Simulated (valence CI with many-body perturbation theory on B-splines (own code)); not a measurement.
Values are calculated unless marked as measured or tabulated.
**Sensitivity of CI+MBPT for Cm LXXXII**

Level of theory: relativistic CI+MBPT: five valence electrons over a frozen Dirac-Fock core [Ne], a basis of 6 s, 6 p, 5 d, 3 f, 1 g functions for each j, with the one-electron correlation potential Σ1, the two-electron term Σ2, the three-electron term Σ3, Breit, model QED; selected CI, second order for the rest, scaled by the run's own slope (own B-spline code, finite nucleus).

The last digits are not significant, and no measured levels were compared; by estimate large intervals hold to a few tenths of a per cent, small ones and those within an open d or f shell to about a per cent. Among the levels kept, up to 810 cm⁻¹ of a level comes from second order outside the variational space, and about a tenth of that is noise between levels of different J, which matters for small intervals.

The reference run has the lowest level (3s^2 3p1/2^2 3p3/2) J=3/2 and an ionisation energy of 11272.2 eV. Its largest variational space holds 10000 state functions.

Levels are named by their leading jj configuration (3d3/2^4 stands for four electrons in 3d with j = 3/2), which in mixed levels can hold well under half, so a name can repeat and another be missing. Letters in brackets count levels of one name in rising energy.

Changed runs:
A. Davidson tolerance 2e-05 → 0.0003
B. correlating orbitals by l 3 3 3 2 1 → 6 6 4 1 2
C. core polarisation of operators on → off
D. Davidson iteration limit 60 → 1 (bad on purpose)

Excitation energies of the reference run in cm⁻¹, and shifts in cm⁻¹:

| Level | Reference | A | B | C | D |
| --- | --- | --- | --- | --- | --- |
| (3s^2 3p1/2^2 3d3/2) J=3/2 | 2599580 | 0 | +119 | 0 | -212 |
| (3s^2 3p1/2^2 3d5/2) J=5/2 | 4935880 | 0 | +132 | 0 | +20 |
| (3s^2 3p1/2 3p3/2^2) J=3/2 | 10240600 | 0 | +34 | 0 | +1471 |
| (3s^2 3p1/2 3p3/2^2) J=5/2 | 10361300 | 0 | +1.4 | 0 | +2080 |
| (3s^2 3p1/2 3p3/2^2) J=1/2 | 10539500 | 0 | +100 | 0 | -166 |
| (3s 3p1/2^2 3p3/2^2) J=5/2 | 12427000 | 0 | +87 | 0 | +1918 |
| (3s^2 3p1/2 3p3/2 3d3/2) J=3/2 [a] | 12681700 | 0 | +133 | 0 | +1289 |
| (3s 3p1/2^2 3p3/2^2) J=1/2 | 12760000 | 0 | +183 | 0 | -564 |
| (3s^2 3p1/2 3p3/2 3d3/2) J=5/2 [a] | 12794700 | 0 | +87 | 0 | +1521 |
| (3s^2 3p1/2 3p3/2 3d3/2) J=1/2 [a] | 12846000 | 0 | +133 | 0 | -673 |
| (3s^2 3p1/2 3p3/2 3d3/2) J=3/2 [b] | 12865600 | 0 | +114 | 0 | +1380 |
| (3s^2 3p1/2 3p3/2 3d3/2) J=7/2 | 12923900 | 0 | +83 | 0 | +1434 |
| Ionisation energy (eV) | 11272.2 | 0 | -0.0035 | 0 | -0.38 |

No effect on these energies: A, C.

Run D: The Davidson iterations stopped at their limit.

Time and hardware: 4 timed runs behind this (1 unconverged or failed) lasted 11 to 14 s of wall time each, on one thread of Intel Xeon 6975P-C (Granite Rapids). The hosts were shared with other jobs.
